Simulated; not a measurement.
Reactions of `FC=C(Cl)BS`.

Isolated molecules relaxed with PBE0-D4/def2-TZVP; ΔE leaves out vibrations. CCSD(T)/CBS is the MP2 limit (def2-TZVPP, def2-QZVPP) plus CCSD(T) − MP2 in def2-TZVPP, frozen cores. This one scheme is used for every species, atoms too. Double bonds are as drawn, so ΔE can hold a change between cis and trans. DFT in def2-TZVPP. No spin–orbit coupling; open shells (•) take unrestricted orbitals. Spin–orbit coupling would lower the free atoms: a little for B, C, Cl, F, S. One conformer a species, not always the lowest.

```json
{"reaction": "`F/C=C(\\Cl)BS` + CH₃NH₂ → `CNBS` + `F/C=C/Cl`", "ωB97M-V (kJ/mol)": "-80", "PBE-D4 (kJ/mol)": "-73", "MP2/CBS(def2) (kJ/mol)": "-74", "HF/CBS(def2) (kJ/mol)": "-89", "CCSD(T)/CBS(def2) (kJ/mol)": "-77"}
{"reaction": "`F/C=C(\\Cl)BS` + `BS` → `BSBS` + `F/C=C/Cl`", "ωB97M-V (kJ/mol)": "-7", "PBE-D4 (kJ/mol)": "-5", "MP2/CBS(def2) (kJ/mol)": "-10", "HF/CBS(def2) (kJ/mol)": "-14", "CCSD(T)/CBS(def2) (kJ/mol)": "-10"}
{"reaction": "`F/C=C(\\Cl)BS` → B• + 2 C• + Cl• + F• + 3 H• + S•", "ωB97M-V (kJ/mol)": "3466", "PBE-D4 (kJ/mol)": "3589", "MP2/CBS(def2) (kJ/mol)": "3541", "HF/CBS(def2) (kJ/mol)": "2466", "CCSD(T)/CBS(def2) (kJ/mol)": "3425"}
{"reaction": "`F/C=C(\\Cl)BS` + H₂ → `F/C=C/Cl` + `BS`", "ωB97M-V (kJ/mol)": "23", "PBE-D4 (kJ/mol)": "34", "MP2/CBS(def2) (kJ/mol)": "36", "HF/CBS(def2) (kJ/mol)": "-8", "CCSD(T)/CBS(def2) (kJ/mol)": "24"}
{"reaction": "`F/C=C(\\Cl)BS` + H₂S → `SBS` + `F/C=C/Cl`", "ωB97M-V (kJ/mol)": "-30", "PBE-D4 (kJ/mol)": "-31", "MP2/CBS(def2) (kJ/mol)": "-28", "HF/CBS(def2) (kJ/mol)": "-34", "CCSD(T)/CBS(def2) (kJ/mol)": "-30"}
{"reaction": "`F/C=C(\\Cl)BS` + HCl → `FC=C(Cl)Cl` + `BS`", "ωB97M-V (kJ/mol)": "117", "PBE-D4 (kJ/mol)": "114", "MP2/CBS(def2) (kJ/mol)": "122", "HF/CBS(def2) (kJ/mol)": "117", "CCSD(T)/CBS(def2) (kJ/mol)": "119"}
{"reaction": "`F/C=C(\\Cl)BS` → `C=C(F)B(S)Cl`", "ωB97M-V (kJ/mol)": "-124", "PBE-D4 (kJ/mol)": "-116", "MP2/CBS(def2) (kJ/mol)": "-125", "HF/CBS(def2) (kJ/mol)": "-126", "CCSD(T)/CBS(def2) (kJ/mol)": "-124"}
{"reaction": "`F/C=C(\\Cl)BS` + HCl → `SBCl` + `F/C=C/Cl`", "ωB97M-V (kJ/mol)": "-39", "PBE-D4 (kJ/mol)": "-34", "MP2/CBS(def2) (kJ/mol)": "-35", "HF/CBS(def2) (kJ/mol)": "-50", "CCSD(T)/CBS(def2) (kJ/mol)": "-37"}
{"reaction": "`F/C=C(\\Cl)BS` + CH₃OH → `COBS` + `F/C=C/Cl`", "ωB97M-V (kJ/mol)": "-84", "PBE-D4 (kJ/mol)": "-73", "MP2/CBS(def2) (kJ/mol)": "-75", "HF/CBS(def2) (kJ/mol)": "-100", "CCSD(T)/CBS(def2) (kJ/mol)": "-81"}
```

Largest T1 diagnostic: 0.015, for `BSBS`.

Wall-clock times of runs on species here (2 to 10 atoms): PBE-D4/def2-TZVPP single point (15 runs), 0.1 to 7.5 s each; B97M-V/def2-TZVPP single point (13 runs), 0.15 to 12 s each; wB97M-V/def2-TZVPP single point (15 runs), 0.15 to 20 s each; PBE0-D4/def2-TZVP relaxation (15 runs), 0.15 to 98 s each; CCSD(T)/def2-TZVPP single point (15 runs), 0.1 s to 4.8 min each; PBE0-D4/def2-TZVP vibrational analysis (13 runs), 0.15 s to 2.4 min each. They ran on 2 to 4 threads of various AMD EPYC, Arm Neoverse and Intel Xeon processors (where recorded). Some hosts were shared, so the times are rough. The program was a development build.
